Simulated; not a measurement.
Reaction (ligand exchange at the Si–I bond): `[GeH3][S][SiH2]I` + CH₃OH → `CO[SiH2][S][GeH3]` + HI

Gas-phase electronic energies from the program, PBE0-D4/def2-TZVP geometries. CBS: MP2 limit from def2 TZ/QZ plus the TZ coupled-cluster correction, frozen cores. This one scheme is used for every species. Functionals use def2-TZVPP. Elements past krypton have def2 core potentials. For Ge, I outer-core shells are correlated without core-valence functions, which leaves a few kJ/mol of doubt a bond. Scalar relativity is left out up to krypton. One conformer a species, not always the lowest.

`[GeH3][S][SiH2]I`:

Z-matrix (Å, degrees):
```
Ge
S 1 2.234
H 1 1.532 2 104.9
H 1 1.536 2 109.6 3 119.5
H 1 1.536 2 109.6 3 -119.5
Si 2 2.120 1 97.3 3 -179.9
I 6 2.433 2 107.7 1 178.7
H 6 1.483 2 111.6 1 -62.7
H 6 1.483 2 111.5 1 60.1
```

CH₃OH:

```xyz
6

C     0.274    0.017    0.226
O    -0.529    0.395   -0.867
H     1.113    0.713    0.263
H     0.679   -0.998    0.117
H    -0.262    0.079    1.181
H    -1.275   -0.206   -0.920
```

`CO[SiH2][S][GeH3]`:

Z-matrix (Å, degrees):
```
C
O 1 1.410
H 1 1.091 2 108.2
H 1 1.095 2 111.1 3 -119.1
H 1 1.096 2 111.7 3 119.4
Si 2 1.642 1 123.2 3 -164.4
S 6 2.113 2 108.3 1 163.2
H 6 1.489 2 107.8 1 41.9
H 6 1.486 2 112.4 1 -79.1
Ge 7 2.232 6 96.4 2 -51.4
H 10 1.535 7 105.8 6 -155.0
H 10 1.533 7 110.0 6 85.5
H 10 1.537 7 109.0 6 -35.9
```

HI:

```xyz
2

I    -0.672    0.398    0.194
H     0.672   -0.398   -0.194
```

| level | ΔE (kJ/mol) |
| --- | --- |
| r2SCAN-D4 | -13.7 |
| PBE0-D4 | -4.6 |
| ωB97X-V | -17.2 |
| r2SCAN | -12.7 |
| HF/def2-TZVPP | -22.7 |
| CCSD(T)/def2-TZVPP | -19.7 |
| HF/def2-QZVPP | -23.3 |
| MP2/CBS(def2) | -1.3 |

Problem. What does CCSD(T)/CBS give? (Estimate.)

Solution. The program gave: -9.3 kJ/mol. The listed levels differ from it by -4.4, 4.7, -7.9, -3.4, -13.4, -10.4, -14.0, 8.0 kJ/mol.

Largest T1 diagnostic among the species: 0.011.

CCSD(T)/CBS has its own doubt, a few kJ/mol and more with outer-core shells, so smaller differences from it don't rank the levels.

Wall-clock times of runs on species here (2 to 13 atoms): PBE0-D4/def2-TZVPP single point (4 runs), 0.35 to 2.4 s each on 2 to 4 threads, plus one NVIDIA H100 GPU for one of the runs; wB97X-V/def2-TZVPP single point (4 runs), 0.9 to 4 s each on 2 to 4 threads, plus one NVIDIA H100 GPU for one of the runs; PBE0-D4/def2-TZVP relaxation (4 runs), 2 to 51 s each on 2 to 4 threads, plus one NVIDIA H100 GPU for one of the runs; CCSD(T)/def2-QZVPP single point (2 runs), 2.6 to 87 s each on 2 threads. They ran on AMD EPYC 7R13 or AMD EPYC 9R45 (where recorded). Some hosts and some GPUs were shared with other jobs. The program was a development build.
